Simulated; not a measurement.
Sr2+, 36 electrons, occupied as [Ar] 3d9 4s2 4p6 5p1 (not the ground configuration). Calculated with a radial shooting solver on a logarithmic mesh with Libxc functionals: scalar-relativistic Kohn-Sham, Wu-Cohen GGA, spin-polarised, spherical densities, finite nucleus; open shells are filled with parallel spins first (spin-orbit coupling, left out, can overturn this in heavy ions); Fermi nuclear charge, rms radius 4.224 fm.

X-ray form factor f0, the Fourier transform of the density (f0(0) = 36):

sin(theta)/lambda (1/angstrom),f0 (electrons)
0.05,35.310
0.1,33.640
0.15,31.627
0.2,29.551
0.25,27.483
0.3,25.503
0.4,22.093
0.5,19.468
0.6,17.343
0.8,13.756
1,10.823
1.25,8.274
1.5,6.787
2,5.322

The run behind this took 0.18 s on one thread of Intel Xeon Platinum 8375C. The host was shared, so the time is rough.
